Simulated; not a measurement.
`[CH3][SnH]([CH3])[AlH2]` + `N=CCCl` → `C/N=C\CCl` + `[CH3][SnH2][AlH2]`  (substitution at a C–Sn bond)

Gas-phase electronic energies from the program, PBE0-D4/def2-TZVP geometries. CCSD(T)/CBS adds triple-zeta CCSD(T) − MP2 to the extrapolated MP2 energy (def2 sets, frozen cores). Functionals use def2-TZVPP. def2 core potentials past Kr. For Sn outer-core shells are correlated without core-valence functions, which leaves a few kJ/mol of doubt a bond. Each species was taken in one conformer, which may not be the lowest.

| level | ΔE (kcal/mol) |
| --- | --- |
| PBE0-D4 | 12.4 |
| ωB97M-V | 13.4 |
| MP2/def2-TZVPP | 15.2 |
| SCS-MP2/def2-QZVPP | 14.5 |

(1) What does CCSD(T)/CBS give? (Best estimate.)

Largest T1 diagnostic among the species: 0.012.

## Answers

(1) Computed: +14.8 kcal/mol. The listed levels differ from it by -2.4, -1.4, 0.4, -0.3 kcal/mol.

In def2-TZVPP, CCSD(T) changes the Hartree–Fock value by +2.8 kcal/mol (the triples alone add +0.3 kcal/mol) and MP2 changes it by +4.1 kcal/mol.

CCSD(T)/CBS has its own doubt, a few kJ/mol and more with outer-core shells, so smaller differences from it don't rank the levels.

Wall-clock times of runs on species here (8 to 13 atoms): PBE0-D4/def2-TZVPP single point (4 runs), 2.6 to 4.5 s each; CCSD(T)/def2-TZVPP single point (4 runs), 54 s to 5.1 min each. They ran on 2 to 4 threads of Arm Neoverse V1. The hosts were shared with other jobs. The program was a development build.
